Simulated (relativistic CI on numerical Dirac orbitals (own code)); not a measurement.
Radial Dirac CI calculation of Mg⁸⁺.

Command:

```sh
python run_levels.py task.json out
```

Input:

```
atom Mg  Z=12  charge=8  electrons=4
nucleus A=24  rms_radius_fm=3.0570
hamiltonian dirac-coulomb  breit=on  qed=off  c_scale=1.25
orbitals kli  potential=per-configuration
slater_scale 1
correlation none
mixing on
grid step=0.0125 r_max=10.3
scf mixing=0.4 start=green max_iterations=150 tolerance=2e-08 node_fill=0.5
configurations
  [He] 2s2
end
```

Output:

```
SCF 1: [He] 2s2
 iter      energy (Ha)   residual   last orbital (Ha)
    1      -161.613629   1.10e+00    -14.31747
    2      -161.989951   6.47e-01    -13.22307
    3      -162.161513   1.12e-02    -11.83379
    4      -162.161806   3.48e-03    -11.82993
    5      -162.161595   4.03e-05    -11.82183
    6      -162.161595   7.52e-07    -11.82191
    7      -162.161595   2.24e-07    -11.82190
    8      -162.161595   1.57e-09    -11.82190
orbital energies (Ha): 1s -58.1292  2s -11.8219
configuration averages (Ha): Dirac-Coulomb, Breit, QED
  2s2                           -162.161595    0.015669    0.000000
levels: no., configuration, term, J, E (cm-1), weight
   1 2s2                    1S   0                0.0  1.00
lowest total energy -162.145926 Ha
end: converged
```

Against the reference input this run has: speed of light × 1.25, QED terms off, node fill of the KLI weights 0.5. The reference run ends at -162.229281 Ha with Breit and QED terms. With a changed speed of light or nuclear radius the levels are not those of the real ion, and the QED model is not rescaled.
